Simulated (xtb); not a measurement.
F$_{4}$Nb, charge +1, singlet, at a GFN2-xTB geometry (such geometries of metal compounds can be far from the true shape) (the multiplicity is a formal guess), atoms displaced at random by about 0.06 Å a coordinate; GFN2-xTB in xtb.

Starting point, a job that works:

The xtb input:
```
$ xtb mol.xyz --gfn 2 --chrg 1 --uhf 0 --opt --json

# file mol.xyz
5

Nb    -0.05415581    -0.00627842     0.07051145
F      1.17056083     0.81390297    -0.99007496
F      0.89592584    -1.14657022     1.16932167
F     -1.04003435    -0.90107694    -0.97653376
F     -0.87514975     1.12657853     0.89804293
```

It converges to -20.38080 Eh.

Edit:
```diff
-$ xtb mol.xyz --gfn 2 --chrg 1 --uhf 0 --opt --json
+$ xtb mol.xyz --gfn 2 --chrg 1 --uhf 0 --opt --solvent --json
```

Question: What happens when this is run?

Answer: An option is misspelt. The program ignores the option; the run is otherwise unchanged.

Edit:
```diff
-$ xtb mol.xyz --gfn 2 --chrg 1 --uhf 0 --opt --json
+$ xtb mol.xyz --gfn 3 --chrg 1 --uhf 0 --opt --json
```

Question: Predict the outcome of the edited job.

Answer: --gfn 3 names no method. The program accepts it and gives the same energy as the correct input, -20.38080 Eh, so here the slip does no harm.

Edit:
```diff
-$ xtb mol.xyz --gfn 2 --chrg 1 --uhf 0 --opt --json
+$ xtb mol.xyz --gfn 2 --chrg 1 --uhf 0 --opt --alpb bezene --json
```

Question: Predict the outcome of the edited job.

Answer: The solvent name is misspelt. The program stops before any SCF cycle: `-1- solv_model_loadInternalParam: solvent: 'bezene' is not parametrized`.
